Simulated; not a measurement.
The numbers below are computed, except where a source is named.
Species: Ho19+. Configuration: [Kr] 4d10 4f2. Level of theory: scalar-relativistic Kohn-Sham, BLYP, spin-polarised, spherical densities, point nucleus; open shells are filled with parallel spins first (spin-orbit coupling, left out, can overturn this in heavy ions) (a radial shooting solver on a logarithmic mesh with Libxc functionals).

Normalised radial functions P(r) = r R(r), r in bohr:

| r | 4s up | 4p down |
|---|---|---|
| 0.001267 | 0.1489 | 0.0049 |
| 0.00165 | 0.1820 | 0.0076 |
| 0.002148 | 0.2205 | 0.0119 |
| 0.002797 | 0.2639 | 0.0186 |
| 0.003642 | 0.3106 | 0.0290 |
| 0.004705 | 0.3559 | 0.0445 |
| 0.006127 | 0.3971 | 0.0685 |
| 0.007978 | 0.4235 | 0.1044 |
| 0.01039 | 0.4218 | 0.1566 |
| 0.01353 | 0.3749 | 0.2294 |
| 0.01761 | 0.2648 | 0.3252 |
| 0.02293 | 0.0801 | 0.4403 |
| 0.02986 | -0.1715 | 0.5587 |
| 0.03889 | -0.4454 | 0.6442 |
| 0.05063 | -0.6469 | 0.6369 |
| 0.06593 | -0.6435 | 0.4658 |
| 0.08585 | -0.3285 | 0.0903 |
| 0.1109 | 0.2408 | -0.4116 |
| 0.1444 | 0.8295 | -0.8583 |
| 0.188 | 0.9726 | -0.9089 |
| 0.2448 | 0.3727 | -0.3507 |
| 0.3188 | -0.7208 | 0.6305 |
| 0.4151 | -1.5655 | 1.4486 |
| 0.5406 | -1.5943 | 1.5820 |
| 0.7039 | -0.9942 | 1.0871 |
| 0.9166 | -0.3818 | 0.4758 |
| 1.193 | -0.0836 | 0.1239 |
| 1.554 | -0.0092 | 0.0171 |
| 2.024 | -0.0004 | 0.0010 |
| 2.635 | 0.0000 | 0.0000 |

4s up: eigenvalue -881.38 eV, 3 radial nodes at r = 0.0251, 0.100, 0.269 bohr, <r> = 0.502 bohr, 90 % of the charge inside 0.716 bohr. 4p down: eigenvalue -767.50 eV, 2 radial nodes at r = 0.0902, 0.271 bohr, <r> = 0.525 bohr, 90 % of the charge inside 0.756 bohr.

Cost: the run behind this took 0.3 s of wall time on one thread of Arm Neoverse N1. The host was shared, so the time is rough.
